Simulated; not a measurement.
All-electron atom: the thorium ion Th10+ in [Hg]. Calculated with a radial shooting solver on a logarithmic mesh with Libxc functionals: scalar-relativistic Kohn-Sham, PBE, spin-unpolarised, spherical densities, point nucleus.

Unscreened Slater integrals over Kohn-Sham orbitals (cm^-1). Empty in this configuration: 6p.

integral    value
F0(6s,6s)  140150
F0(6s,5d)  162110
G2(6s,5d)   29887
F0(6s,5p)  167140
G1(6s,5p)   16255
F0(6s,5s)  170400
G0(6s,5s)  9947.6
F0(6s,6p)  130400
G1(6s,6p)   84056
F0(5d,5d)  217130
F2(5d,5d)  115860
F4(5d,5d)   79127
F0(5d,5p)  232450
F2(5d,5p)  122090
G1(5d,5p)  152130
G3(5d,5p)   96140
F0(5d,5s)  242180
G2(5d,5s)  106650
F0(5d,6p)  146250
F2(5d,6p)   54892
G1(5d,6p)   17115
G3(5d,6p)   16785
F0(5p,5p)  252660
F2(5p,5p)  136720
F0(5p,5s)  266250
G1(5p,5s)  177120
F0(5p,6p)  150120
F2(5p,6p)   48634
G0(5p,6p)  9038.4
G2(5p,6p)   12649
F0(5s,5s)  283330
F0(5s,6p)  152730
G1(5s,6p)   14656
F0(6p,6p)  123090
F2(6p,6p)   67961

The calculation behind this took 0.19 s of wall time on one thread (processor not recorded).
